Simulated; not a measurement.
Reactions of `F[CH](F)[GeH3]`.

Computed with an electronic-structure code on PBE0-D4/def2-TZVP structures; ΔE is electronic, products minus reactants. CBS: MP2 limit from def2 TZ/QZ plus the TZ coupled-cluster correction, frozen cores. This one scheme is used for every species. Elements past krypton have def2 core potentials. For Br, Ge, Se, Sn outer-core shells are correlated without core-valence functions, which leaves a few kJ/mol of doubt a bond. Scalar relativity is left out up to krypton. One conformer a species, not always the lowest.

Order these by ΔE at CCSD(T)/CBS, lowest first. (An estimate is asked.)
A. `F[CH](F)[GeH3]` + `[Cl][SnH2][Br]` → `[Cl][SnH2][GeH3]` + `FC(F)Br`
B. `F[CH](F)[GeH3]` + `BS` → `BS[CH](F)[GeH3]` + H–F
C. `F[CH](F)[GeH3]` + `NC(O)(F)F` → `N[C](O)(F)[GeH3]` + trifluoromethane
D. `F[CH](F)[GeH3]` + `CN[SiH2]O` → `C[N]([GeH3])[SiH2]O` + difluoromethane
E. `F[CH](F)[GeH3]` + `O=C[SeH]` → `O=C[Se][GeH3]` + difluoromethane
F. `F[CH](F)[GeH3]` + `[CH3][GeH2][AlH][Cl]` → `[Cl][AlH][GeH3]` + `[CH3][GeH2][CH](F)F`
G. `F[CH](F)[GeH3]` + `BrCBr` → `[GeH3][Br]` + `FC(F)CBr`

G (-166.3 kJ/mol), E (-109.0 kJ/mol), D (-50.8 kJ/mol), B (-26.4 kJ/mol), F (-6.9 kJ/mol), C (+3.4 kJ/mol), A (+73.5 kJ/mol).

Largest T1 diagnostic: 0.015, for `BS`.

Wall-clock times of runs on species here: PBE0-D4/def2-TZVP vibrational analysis (15 runs), 1.2 s to 2.4 min each. They ran on 2 to 4 threads of various AMD EPYC, Arm Neoverse and Intel Xeon processors (where recorded). Some shared hosts; development build.
